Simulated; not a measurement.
Relaxation of MoO (multiplicity 5). Method: r2SCAN/def2-TZVP with def2 ECPs, unrestricted.

Input:
```yaml
crystal:
  periodic: [false, false, false]
  atoms:
    - { symbol: Mo, position_ang: [-0.0044, -0.0074, -1.0218] }
    - { symbol: O, position_ang: [0.0044, 0.0074, 1.0218] }
basis:
  gaussian: { orbitals: def2-TZVP }
hamiltonian:
  xc: r2scan
magnetization:
  spin_polarized: true
  initial_magnetization: 4
relax:
  f_tol: 0.004
  max_steps: 150
  escape_saddle: false
```

Output:

```
[...]
integrals: 0.02 GiB planned
459 factors; their error is unknown
mean field: 0.21 GiB planned
mean field evaluation 1: about -3888.8000 eV, gradient 5.1e1 eV
mean field evaluation 2: about -3682.5936 eV, gradient 1.3e2 eV
mean field evaluation 4: about -3899.5162 eV, gradient 1.5e1 eV
mean field evaluation 8: about -3900.8118 eV, gradient 5.1e0 eV
mean field evaluation 16: about -3900.9366 eV, gradient 2.0e-3 eV
mean field evaluation 32: about -3880.5917 eV, gradient 4.6e1 eV
mean field evaluation 64: about -3846.4272 eV, gradient 1.1e2 eV
mean field evaluation 96: about -3900.9366 eV, gradient 7.6e-2 eV
mean field evaluation 128: about -3899.1387 eV, gradient 1.9e1 eV
mean field evaluation 160: about -3900.9366 eV, gradient 1.6e-4 eV
mean field evaluation 192: about -3900.9366 eV, gradient 3.5e-4 eV
mean field evaluation 224: about -3899.6610 eV, gradient 1.4e0 eV
mean field evaluation 256: about -3899.7756 eV, gradient 7.6e-2 eV
mean field -3900.93664445 eV, -143.3567775338 hartree, gradient 6.2e-6 eV, S^2 6.546881; 15 other end points of the search recorded, 0 dependent functions left out
the calculation of the forces begins
reference -3900.93666957 eV, -143.3567784570 hartree; 13, 9 occupied and 58, 62 virtual orbitals, 459 factors
relax step   1: F+E_penalty+E_count = -3900.93664445 eV  Δ(F+E_penalty+E_count) = +0.000e0 eV  max|allowed force component| = 5.008e0 eV/Å  Δτ_max = 0.0000 Å  (557 SCF iters, accepted)
these checks for a lower state are left out or cut short: starts, cluster_reference, orbital_swaps, neighbouring_geometries, increment
integrals: 0.02 GiB planned
459 factors; their error is unknown
mean field: 0.21 GiB planned
mean field -3902.25184751 eV, -143.4051103546 hartree, gradient 2.2e-5 eV, S^2 6.078369; 0 other end points of the search recorded, 0 dependent functions left out
the calculation of the forces begins
reference -3902.25187171 eV, -143.4051112441 hartree; 13, 9 occupied and 58, 62 virtual orbitals, 459 factors
relax step   2: F+E_penalty+E_count = -3902.25184751 eV  Δ(F+E_penalty+E_count) = -1.315e0 eV  max|allowed force component| = 2.165e0 eV/Å  Δτ_max = 0.1462 Å  (49 SCF iters, accepted)
these checks for a lower state are left out or cut short: starts, cluster_reference, orbital_swaps, neighbouring_geometries, increment
integrals: 0.02 GiB planned
459 factors; their error is unknown
mean field: 0.21 GiB planned
mean field -3902.31118221 eV, -143.4072908645 hartree, gradient 2.1e-5 eV, S^2 6.057730; 0 other end points of the search recorded, 0 dependent functions left out
the calculation of the forces begins
reference -3902.31120632 eV, -143.4072917508 hartree; 13, 9 occupied and 58, 62 virtual orbitals, 459 factors
relax step   3: F+E_penalty+E_count = -3902.31118221 eV  Δ(F+E_penalty+E_count) = -5.933e-2 eV  max|allowed force component| = 5.267e-1 eV/Å  Δτ_max = 0.0215 Å  (39 SCF iters, accepted)
these checks for a lower state are left out or cut short: starts, cluster_reference, orbital_swaps, neighbouring_geometries, increment
integrals: 0.02 GiB planned
459 factors; their error is unknown
mean field: 0.21 GiB planned
mean field -3902.31430256 eV, -143.4074055354 hartree, gradient 1.2e-5 eV, S^2 6.053474; 0 other end points of the search recorded, 0 dependent functions left out
the calculation of the forces begins
reference -3902.31432666 eV, -143.4074064210 hartree; 13, 9 occupied and 58, 62 virtual orbitals, 459 factors
relax step   4: F+E_penalty+E_count = -3902.31430256 eV  Δ(F+E_penalty+E_count) = -3.120e-3 eV  max|allowed force component| = 2.351e-2 eV/Å  Δτ_max = 0.0056 Å  (39 SCF iters, accepted)
these checks for a lower state are left out or cut short: starts, cluster_reference, orbital_swaps, neighbouring_geometries, increment
integrals: 0.02 GiB planned
459 factors; their error is unknown
mean field: 0.21 GiB planned
mean field evaluation 288: about -3902.3143 eV, gradient 5.8e-2 eV
mean field -3902.31430852 eV, -143.4074057544 hartree, gradient 7.1e-5 eV, S^2 6.053299; 0 other end points of the search recorded, 0 dependent functions left out
the calculation of the forces begins
reference -3902.31433262 eV, -143.4074066400 hartree; 13, 9 occupied and 58, 62 virtual orbitals, 459 factors
relax step   5: F+E_penalty+E_count = -3902.31430852 eV  Δ(F+E_penalty+E_count) = -5.960e-6 eV  max|allowed force component| = 9.895e-4 eV/Å  Δτ_max = 0.0002 Å  (27 SCF iters, accepted)
integrals: 0.02 GiB planned
459 factors; their error is unknown
mean field: 0.21 GiB planned
mean field evaluation 320: about -3900.6810 eV, gradient 1.7e0 eV
mean field evaluation 352: about -3902.1364 eV, gradient 6.1e0 eV
mean field -3902.31430852 eV, -143.4074057544 hartree, gradient 7.1e-5 eV, S^2 6.053299; 5 other end points of the search recorded, 0 dependent functions left out
the calculation of the forces begins
reference -3902.31433262 eV, -143.4074066400 hartree; 13, 9 occupied and 58, 62 virtual orbitals, 459 factors
Total energy: -3902.31433262 eV, -143.4074066400 hartree
Atom 0 at    -0.003653    -0.006144    -0.848331 Å, force     0.000004     0.000007     0.000989 eV/Å
Atom 1 at     0.003653     0.006144     0.848331 Å, force    -0.000004    -0.000007    -0.000989 eV/Å
Dipole moment:    -0.002877    -0.004838    -0.668026 e Å
```

Vibrations at the relaxed geometry, end of the output:

```
the calculation of the forces begins
reference -3902.31418590 eV, -143.4074012482 hartree; 13, 9 occupied and 58, 62 virtual orbitals, 459 factors
these checks for a lower state are left out or cut short: stability, starts, cluster_reference, orbital_swaps, neighbouring_geometries, increment
integrals: 0.02 GiB planned
459 factors; their error is unknown
mean field: 0.21 GiB planned
mean field -3902.31416544 eV, -143.4074004963 hartree, gradient 1.7e-6 eV, S^2 6.052409; 0 other end points of the search recorded, 0 dependent functions left out
the calculation of the forces begins
reference -3902.31418953 eV, -143.4074013817 hartree; 13, 9 occupied and 58, 62 virtual orbitals, 459 factors
Total energy: -3902.31433262 eV, -143.4074066400 hartree
Atom 0 at    -0.003653    -0.006144    -0.848331 Å, force     0.000004     0.000007     0.000994 eV/Å
Atom 1 at     0.003653     0.006144     0.848331 Å, force    -0.000004    -0.000007    -0.000994 eV/Å
Dipole moment:    -0.002877    -0.004838    -0.668026 e Å
Vibrations: 958.92 cm⁻¹, zero-point energy 0.059446 eV
```

Outcome: the intended bonds are there; minimum. Spin–orbit coupling is left out, which matters for heavy atoms. No other multiplicity that converged ends lower. <S²> = 6.05. Bonds are judged by distance (1.2 times the sum of covalent radii, 1.32 for bridging hydrogen, 1.5 where pieces are held stiffly; atoms across a flat four-ring of two O, N, S or halogen bridges, and doubly bridged s-block atoms, are not joined).
